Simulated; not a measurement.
Rf3+, 101 electrons, occupied as [Hg] 5f14 6p5 7s1 6d1 (not the ground configuration). Method: Dirac Kohn-Sham, Wu-Cohen GGA, spin-unpolarised, spherical densities, point nucleus; open shells fill j = l - 1/2 first; computed with a radial shooting solver on a logarithmic mesh with Libxc functionals.

Normalised radial functions P(r) = r R(r) (large component), r in bohr:

r	6p3/2	6d5/2
0.001991	0.0069	0.0001
0.00272	0.0118	0.0001
0.003716	0.0199	0.0003
0.005117	0.0333	0.0008
0.006991	0.0534	0.0019
0.00955	0.0824	0.0044
0.01305	0.1199	0.0096
0.01797	0.1609	0.0206
0.02455	0.1867	0.0407
0.03353	0.1687	0.0741
0.04581	0.0754	0.1197
0.06309	-0.0944	0.1623
0.08619	-0.2395	0.1596
0.1177	-0.1990	0.0660
0.1609	0.0853	-0.1081
0.2215	0.3462	-0.2314
0.3026	0.1577	-0.1202
0.4135	-0.3512	0.1830
0.5694	-0.4598	0.3525
0.7779	0.1372	0.1230
1.063	0.8103	-0.3418
1.452	0.9530	-0.7011
1.999	0.6151	-0.7572
2.731	0.2375	-0.5433
3.731	0.0497	-0.2540
5.098	0.0048	-0.0703
7.02	0.0001	-0.0087
9.591	0.0000	-0.0004

6p3/2: eigenvalue -58.549 eV, 4 radial nodes at r = 0.0534, 0.149, 0.335, 0.736 bohr, <r> = 1.49 bohr, 90 % of the charge inside 2.15 bohr. 6d5/2 (empty): eigenvalue -27.381 eV, 3 radial nodes at r = 0.134, 0.346, 0.850 bohr, <r> = 2.12 bohr, 90 % of the charge inside 3.14 bohr.

Time and hardware: the run behind this took 0.2 s of wall time on one thread (processor not recorded).
